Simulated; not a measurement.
## Nudged elastic band run: CH₅Cl₂In

Input file:

```yaml
crystal:
  periodic: [false, false, false]
  atoms:
    - { symbol: In, position_ang: [0.05748, 0.092105, 0.393916] }
    - { symbol: C, position_ang: [0.049893, 0.397774, 2.527536] }
    - { symbol: H, position_ang: [-0.893296, -0.004361, 2.940083] }
    - { symbol: H, position_ang: [0.9249, -0.121461, 2.959747] }
    - { symbol: H, position_ang: [0.120343, 1.483931, 2.723989] }
    - { symbol: Cl, position_ang: [2.024556, -0.022231, -0.923054] }
    - { symbol: Cl, position_ang: [-1.894789, -0.062575, -0.946979] }
    - { symbol: H, position_ang: [-0.714472, -2.544036, 0.475555] }
    - { symbol: H, position_ang: [-0.146813, -2.686444, 0.978807] }
basis:
  gaussian: { orbitals: def2-SVP }
hamiltonian:
  xc: pbe
  dispersion: d4
neb:
  order_check: false
  images: 7
  f_tol: 0.05
  max_iterations: 60
  optimiser: fire
  climbing: true
  final_atoms:
    - { symbol: In, position_ang: [-0.18961269, -0.81147031, -0.39639809] }
    - { symbol: C, position_ang: [0.06039632, -0.22324816, 2.60717164] }
    - { symbol: H, position_ang: [-0.88047459, 0.18503797, 2.18578225] }
    - { symbol: H, position_ang: [0.13802813, 0.11278678, 3.65923263] }
    - { symbol: H, position_ang: [0.93797634, 0.16658191, 2.05405287] }
    - { symbol: Cl, position_ang: [1.75987032, 0.44499697, -0.86398088] }
    - { symbol: Cl, position_ang: [-2.15268462, 0.49967164, -0.55816635] }
    - { symbol: H, position_ang: [-0.19487685, -2.51087508, -0.15172598] }
    - { symbol: H, position_ang: [0.04917965, -1.33077971, 2.59363191] }
  initial_path:
    images:
      - { positions_ang: [[0.05748, 0.092105, 0.393916], [0.049893, 0.397774, 2.527536], [-0.893296, -0.004361, 2.940083], [0.9249, -0.121461, 2.959747], [0.120343, 1.483931, 2.723989], [2.024556, -0.022231, -0.923054], [-1.894789, -0.062575, -0.946979], [-0.714472, -2.544036, 0.475555], [-0.146813, -2.686444, 0.978807]] }
      - { positions_ang: [[0.04247447, 0.05417052, 0.29115529], [0.03605274, 0.31396039, 2.52313222], [-0.92053619, -0.06296039, 2.92862795], [0.88592235, -0.24656618, 2.9485185], [0.14415172, 1.38841425, 2.7507092], [2.0463558, -0.04084116, -1.00086894], [-1.94959616, -0.0820316, -1.01950742], [-0.59793577, -2.40174911, 0.53882394], [-0.15908696, -2.38969472, 1.16900926]] }
      - { positions_ang: [[0.02746894, 0.01623603, 0.18839458], [0.02221249, 0.23014678, 2.51872844], [-0.94777639, -0.12155979, 2.9171729], [0.84694469, -0.37167136, 2.93729001], [0.16796045, 1.29289749, 2.7774294], [2.0681556, -0.05945132, -1.07868388], [-2.00440332, -0.10148819, -1.09203584], [-0.48139954, -2.25946221, 0.60209288], [-0.17136092, -2.09294543, 1.35921151]] }
      - { positions_ang: [[0.0124634, -0.02169845, 0.08563386], [0.00837223, 0.14633317, 2.51432466], [-0.97501658, -0.18015918, 2.90571785], [0.80796704, -0.49677654, 2.92606151], [0.19176917, 1.19738074, 2.8041496], [2.08995539, -0.07806148, -1.15649882], [-2.05921048, -0.12094479, -1.16456426], [-0.36486331, -2.11717532, 0.66536183], [-0.18363487, -1.79619615, 1.54941377]] }
      - { positions_ang: [[-0.00254213, -0.05963293, -0.01712685], [-0.00546802, 0.06251956, 2.50992088], [-1.00225678, -0.23875858, 2.8942628], [0.76898939, -0.62188171, 2.91483302], [0.2155779, 1.10186398, 2.8308698], [2.11175519, -0.09667164, -1.23431376], [-2.11401763, -0.14040138, -1.23709268], [-0.24832708, -1.97488843, 0.72863077], [-0.19590883, -1.49944687, 1.73961603]] }
      - { positions_ang: [[-0.04930977, -0.24759228, -0.11194466], [0.01099806, -0.00892237, 2.53423357], [-0.97181123, -0.13280944, 2.71714266], [0.61124907, -0.43821459, 3.10093292], [0.39617751, 0.86804346, 2.63666557], [2.02378397, 0.03874552, -1.14173054], [-2.12368438, 0.01961687, -1.0673611], [-0.23496452, -2.10888509, 0.50854158], [-0.13463671, -1.45728008, 1.95312]] }
      - { positions_ang: [[-0.09607741, -0.43555162, -0.20676247], [0.02746415, -0.0803643, 2.55854626], [-0.94136569, -0.0268603, 2.54002252], [0.45350876, -0.25454747, 3.28703282], [0.57677712, 0.63422295, 2.44246133], [1.93581275, 0.17416267, -1.04914732], [-2.13335113, 0.17963513, -0.89762952], [-0.22160196, -2.24288175, 0.28845239], [-0.07336459, -1.41511329, 2.16662397]] }
      - { positions_ang: [[-0.14284505, -0.62351096, -0.30158028], [0.04393024, -0.15180623, 2.58285895], [-0.91092014, 0.07908883, 2.36290239], [0.29576844, -0.07088035, 3.47313273], [0.75737673, 0.40040243, 2.2482571], [1.84784154, 0.30957982, -0.9565641], [-2.14301788, 0.33965338, -0.72789794], [-0.20823941, -2.37687842, 0.06836321], [-0.01209247, -1.3729465, 2.38012794]] }
      - { positions_ang: [[-0.18961269, -0.81147031, -0.39639809], [0.06039632, -0.22324816, 2.60717164], [-0.88047459, 0.18503797, 2.18578225], [0.13802813, 0.11278678, 3.65923263], [0.93797634, 0.16658191, 2.05405287], [1.75987032, 0.44499697, -0.86398088], [-2.15268462, 0.49967164, -0.55816635], [-0.19487685, -2.51087508, -0.15172598], [0.04917965, -1.33077971, 2.59363191]] }
```

Run as:

```bash
$ dft run input.yaml --threads 2 --pin off --max-ram 3072MiB --backend cpu --events-out ev --progress --plain --runs-dir out
```

Output, in part (warnings, iteration lines, the closing report on the highest movable image, with atoms numbered from 0):

```
NEB end point (image 0): max|allowed force component| = 1.002e-2 eV/Å (the criterion of neb.relax_end_points is 1.000e-2)
NEB end point (image 8): max|allowed force component| = 1.336e-2 eV/Å (the criterion of neb.relax_end_points is 1.000e-2)
NEB iter   1: max|band force component| = 1.475e1 eV/Å  barrier→ = 5.0895 eV  barrier← = 5.5524 eV  Δτ_max = 0.2000 Å  (239 SCF iters)
NEB iter   2: max|band force component| = 8.443e0 eV/Å  barrier→ = 3.0351 eV  barrier← = 3.4981 eV  Δτ_max = 0.1293 Å  (211 SCF iters)
NEB iter   3: max|band force component| = 3.252e0 eV/Å  barrier→ = 2.5671 eV  barrier← = 3.0301 eV  Δτ_max = 0.0514 Å  (200 SCF iters)
NEB iter   4: max|band force component| = 2.608e0 eV/Å  barrier→ = 2.2806 eV  barrier← = 2.7435 eV  Δτ_max = 0.0898 Å  (199 SCF iters)
NEB iter   5: max|band force component| = 3.754e0 eV/Å  barrier→ = 1.8714 eV  barrier← = 2.3344 eV  Δτ_max = 0.0546 Å  (194 SCF iters)
NEB iter   6: max|band force component| = 1.627e0 eV/Å  barrier→ = 1.7076 eV  barrier← = 2.1706 eV  Δτ_max = 0.0270 Å  (194 SCF iters)
NEB iter   7: max|band force component| = 1.352e0 eV/Å  barrier→ = 1.5970 eV  barrier← = 2.0600 eV  Δτ_max = 0.0498 Å  (194 SCF iters)
NEB iter   8: max|band force component| = 1.343e0 eV/Å  barrier→ = 1.4744 eV  barrier← = 1.9374 eV  Δτ_max = 0.0631 Å  (198 SCF iters)
NEB iter   9: max|band force component| = 7.613e-1 eV/Å  barrier→ = 1.5136 eV  barrier← = 1.9766 eV  Δτ_max = 0.0680 Å  (196 SCF iters)
NEB iter  10: max|band force component| = 1.002e0 eV/Å  barrier→ = 1.5770 eV  barrier← = 2.0399 eV  Δτ_max = 0.0671 Å  (196 SCF iters)
NEB iter  11: max|band force component| = 5.903e-1 eV/Å  barrier→ = 1.6670 eV  barrier← = 2.1299 eV  Δτ_max = 0.0696 Å  (195 SCF iters)
NEB iter  12: max|band force component| = 9.721e-1 eV/Å  barrier→ = 1.7791 eV  barrier← = 2.2420 eV  Δτ_max = 0.0142 Å  (192 SCF iters)
NEB iter  13: max|band force component| = 1.184e0 eV/Å  barrier→ = 1.7701 eV  barrier← = 2.2330 eV  CI = image 4  Δτ_max = 0.0281 Å  (178 SCF iters)
NEB iter  14: max|band force component| = 1.084e0 eV/Å  barrier→ = 1.8420 eV  barrier← = 2.3050 eV  CI = image 4  Δτ_max = 0.0473 Å  (189 SCF iters)
NEB iter  15: max|band force component| = 7.936e-1 eV/Å  barrier→ = 1.9580 eV  barrier← = 2.4210 eV  CI = image 4  Δτ_max = 0.0608 Å  (188 SCF iters)
NEB iter  16: max|band force component| = 7.343e-1 eV/Å  barrier→ = 2.0259 eV  barrier← = 2.4889 eV  CI = image 4  Δτ_max = 0.0625 Å  (184 SCF iters)
NEB iter  17: max|band force component| = 8.269e-1 eV/Å  barrier→ = 1.9594 eV  barrier← = 2.4224 eV  CI = image 4  Δτ_max = 0.0136 Å  (184 SCF iters)
NEB iter  18: max|band force component| = 7.277e-1 eV/Å  barrier→ = 1.9592 eV  barrier← = 2.4221 eV  CI = image 4  Δτ_max = 0.0254 Å  (176 SCF iters)
NEB iter  19: max|band force component| = 5.142e-1 eV/Å  barrier→ = 1.9609 eV  barrier← = 2.4239 eV  CI = image 4  Δτ_max = 0.0327 Å  (181 SCF iters)
NEB iter  20: max|band force component| = 2.456e-1 eV/Å  barrier→ = 1.9648 eV  barrier← = 2.4278 eV  CI = image 4  Δτ_max = 0.0327 Å  (186 SCF iters)
NEB iter  21: max|band force component| = 4.309e-1 eV/Å  barrier→ = 1.9668 eV  barrier← = 2.4298 eV  CI = image 4  Δτ_max = 0.0067 Å  (186 SCF iters)
NEB iter  22: max|band force component| = 2.549e-1 eV/Å  barrier→ = 1.9635 eV  barrier← = 2.4265 eV  CI = image 4  Δτ_max = 0.0093 Å  (169 SCF iters)
NEB iter  23: max|band force component| = 3.952e-1 eV/Å  barrier→ = 1.9591 eV  barrier← = 2.4220 eV  CI = image 4  Δτ_max = 0.0130 Å  (176 SCF iters)
NEB iter  24: max|band force component| = 1.588e-1 eV/Å  barrier→ = 1.9562 eV  barrier← = 2.4192 eV  CI = image 4  Δτ_max = 0.0161 Å  (183 SCF iters)
NEB iter  25: max|band force component| = 3.310e-1 eV/Å  barrier→ = 1.9558 eV  barrier← = 2.4187 eV  CI = image 4  Δτ_max = 0.0179 Å  (188 SCF iters)
NEB iter  26: max|band force component| = 2.261e-1 eV/Å  barrier→ = 1.9560 eV  barrier← = 2.4190 eV  CI = image 4  Δτ_max = 0.0040 Å  (190 SCF iters)
NEB iter  27: max|band force component| = 1.934e-1 eV/Å  barrier→ = 1.9545 eV  barrier← = 2.4174 eV  CI = image 4  Δτ_max = 0.0072 Å  (152 SCF iters)
NEB iter  28: max|band force component| = 2.056e-1 eV/Å  barrier→ = 1.9521 eV  barrier← = 2.4151 eV  CI = image 4  Δτ_max = 0.0092 Å  (170 SCF iters)
NEB iter  29: max|band force component| = 1.311e-1 eV/Å  barrier→ = 1.9501 eV  barrier← = 2.4131 eV  CI = image 4  Δτ_max = 0.0107 Å  (170 SCF iters)
NEB iter  30: max|band force component| = 1.623e-1 eV/Å  barrier→ = 1.9493 eV  barrier← = 2.4123 eV  CI = image 4  Δτ_max = 0.0132 Å  (184 SCF iters)
NEB iter  31: max|band force component| = 1.500e-1 eV/Å  barrier→ = 1.9492 eV  barrier← = 2.4122 eV  CI = image 4  Δτ_max = 0.0156 Å  (174 SCF iters)
NEB iter  32: max|band force component| = 1.486e-1 eV/Å  barrier→ = 1.9486 eV  barrier← = 2.4116 eV  CI = image 4  Δτ_max = 0.0194 Å  (181 SCF iters)
NEB iter  33: max|band force component| = 1.659e-1 eV/Å  barrier→ = 1.9463 eV  barrier← = 2.4093 eV  CI = image 4  Δτ_max = 0.0234 Å  (188 SCF iters)
NEB iter  34: max|band force component| = 1.666e-1 eV/Å  barrier→ = 1.9428 eV  barrier← = 2.4057 eV  CI = image 4  Δτ_max = 0.0276 Å  (190 SCF iters)
NEB iter  35: max|band force component| = 1.594e-1 eV/Å  barrier→ = 1.9411 eV  barrier← = 2.4041 eV  CI = image 4  Δτ_max = 0.0041 Å  (192 SCF iters)
NEB iter  36: max|band force component| = 1.157e-1 eV/Å  barrier→ = 1.9415 eV  barrier← = 2.4045 eV  CI = image 4  Δτ_max = 0.0031 Å  (148 SCF iters)
NEB iter  37: max|band force component| = 1.203e-1 eV/Å  barrier→ = 1.9415 eV  barrier← = 2.4045 eV  CI = image 4  Δτ_max = 0.0032 Å  (141 SCF iters)
NEB iter  38: max|band force component| = 1.086e-1 eV/Å  barrier→ = 1.9414 eV  barrier← = 2.4044 eV  CI = image 4  Δτ_max = 0.0028 Å  (140 SCF iters)
NEB iter  39: max|band force component| = 1.294e-1 eV/Å  barrier→ = 1.9413 eV  barrier← = 2.4043 eV  CI = image 4  Δτ_max = 0.0034 Å  (140 SCF iters)
NEB iter  40: max|band force component| = 1.208e-1 eV/Å  barrier→ = 1.9412 eV  barrier← = 2.4041 eV  CI = image 4  Δτ_max = 0.0031 Å  (139 SCF iters)
NEB iter  41: max|band force component| = 1.399e-1 eV/Å  barrier→ = 1.9410 eV  barrier← = 2.4040 eV  CI = image 4  Δτ_max = 0.0037 Å  (139 SCF iters)
NEB iter  42: max|band force component| = 1.334e-1 eV/Å  barrier→ = 1.9409 eV  barrier← = 2.4039 eV  CI = image 4  Δτ_max = 0.0034 Å  (140 SCF iters)
NEB iter  43: max|band force component| = 1.517e-1 eV/Å  barrier→ = 1.9408 eV  barrier← = 2.4038 eV  CI = image 4  Δτ_max = 0.0040 Å  (140 SCF iters)
NEB iter  44: max|band force component| = 1.465e-1 eV/Å  barrier→ = 1.9407 eV  barrier← = 2.4036 eV  CI = image 4  Δτ_max = 0.0038 Å  (139 SCF iters)
NEB iter  45: max|band force component| = 1.646e-1 eV/Å  barrier→ = 1.9406 eV  barrier← = 2.4035 eV  CI = image 4  Δτ_max = 0.0011 Å  (138 SCF iters)
NEB iter  46: max|band force component| = 8.413e-2 eV/Å  barrier→ = 1.9405 eV  barrier← = 2.4035 eV  CI = image 4  Δτ_max = 0.0016 Å  (121 SCF iters)
NEB iter  47: max|band force component| = 6.115e-2 eV/Å  barrier→ = 1.9405 eV  barrier← = 2.4035 eV  CI = image 4  Δτ_max = 0.0005 Å  (129 SCF iters)
NEB iter  48: max|band force component| = 6.075e-2 eV/Å  barrier→ = 1.9405 eV  barrier← = 2.4034 eV  CI = image 4  Δτ_max = 0.0010 Å  (119 SCF iters)
NEB iter  49: max|band force component| = 5.994e-2 eV/Å  barrier→ = 1.9404 eV  barrier← = 2.4034 eV  CI = image 4  Δτ_max = 0.0016 Å  (124 SCF iters)
NEB iter  50: max|band force component| = 5.874e-2 eV/Å  barrier→ = 1.9403 eV  barrier← = 2.4033 eV  CI = image 4  Δτ_max = 0.0021 Å  (129 SCF iters)
NEB iter  51: max|band force component| = 5.719e-2 eV/Å  barrier→ = 1.9402 eV  barrier← = 2.4032 eV  CI = image 4  Δτ_max = 0.0025 Å  (131 SCF iters)
NEB iter  52: max|band force component| = 5.531e-2 eV/Å  barrier→ = 1.9401 eV  barrier← = 2.4031 eV  CI = image 4  Δτ_max = 0.0030 Å  (135 SCF iters)
NEB iter  53: max|band force component| = 5.315e-2 eV/Å  barrier→ = 1.9400 eV  barrier← = 2.4030 eV  CI = image 4  Δτ_max = 0.0039 Å  (137 SCF iters)
NEB iter  54: max|band force component| = 5.049e-2 eV/Å  barrier→ = 1.9398 eV  barrier← = 2.4028 eV  CI = image 4  Δτ_max = 0.0049 Å  (140 SCF iters)
NEB iter  55: max|band force component| = 4.765e-2 eV/Å  barrier→ = 1.9396 eV  barrier← = 2.4026 eV  CI = image 4  Δτ_max = 0.0000 Å  (329 SCF iters)
Total energy: -31317.27263540 eV, -1150.8885417411 hartree
Atom 0 at    -0.063067    -0.382006     0.025879 Å, force    -0.004656    -0.003119     0.001719 eV/Å
Atom 1 at    -0.063259    -0.062133     2.389217 Å, force    -0.001342     0.001127    -0.007237 eV/Å
Atom 2 at    -1.093212    -0.024045     2.792279 Å, force    -0.003402     0.018300    -0.014494 eV/Å
Atom 3 at     0.596258    -0.631989     3.080977 Å, force    -0.012641    -0.000393     0.002145 eV/Å
Atom 4 at     0.361509     0.964507     2.362894 Å, force     0.014043    -0.005324    -0.017479 eV/Å
Atom 5 at     1.997280     0.090581    -0.998236 Å, force     0.001954     0.008663     0.021845 eV/Å
Atom 6 at    -2.128232     0.115489    -0.972143 Å, force    -0.011768     0.003357     0.020707 eV/Å
Atom 7 at    -0.050375    -2.176657     0.839652 Å, force     0.011176    -0.007519    -0.001603 eV/Å
Atom 8 at    -0.029100    -1.361044     1.609080 Å, force     0.006636    -0.015092    -0.005604 eV/Å
Dipole moment:     0.013075    -0.051532     0.578044 e Å
```

The forces met the threshold. Neighbouring images differ by up to 1.8 eV, so the band resolves the path poorly. The order of the stationary point at the top wasn't checked. The orbitals stay closed-shell, which can raise the energy where a bond breaks towards radicals; this wasn't checked here.

Final band (atoms are numbered from 1 in the order of the input):

| image | path coordinate (Å) | energy (eV) | In1–C2 (Å) | H8–H9 (Å) | In1–H8 (Å) |
| --- | --- | --- | --- | --- | --- |
| 0 | 0.00 | 0.00 | 2.16 | 0.77 | 2.75 |
| 1 | 0.61 | 0.03 | 2.16 | 0.77 | 2.68 |
| 2 | 1.22 | 0.11 | 2.16 | 0.77 | 2.65 |
| 3 | 1.83 | 0.64 | 2.21 | 0.80 | 2.32 |
| 4 | 2.44 | 1.94 | 2.38 | 1.12 | 1.97 |
| 5 | 3.19 | 0.09 | 2.83 | 1.76 | 1.75 |
| 6 | 3.94 | -0.37 | 3.19 | 2.34 | 1.72 |
| 7 | 4.68 | -0.44 | 3.11 | 2.60 | 1.72 |
| 8 | 5.43 | -0.46 | 3.07 | 3.00 | 1.72 |

The run took 11 min on 2 threads of Arm Neoverse V1, on a shared host, peak memory 0.14 GiB.
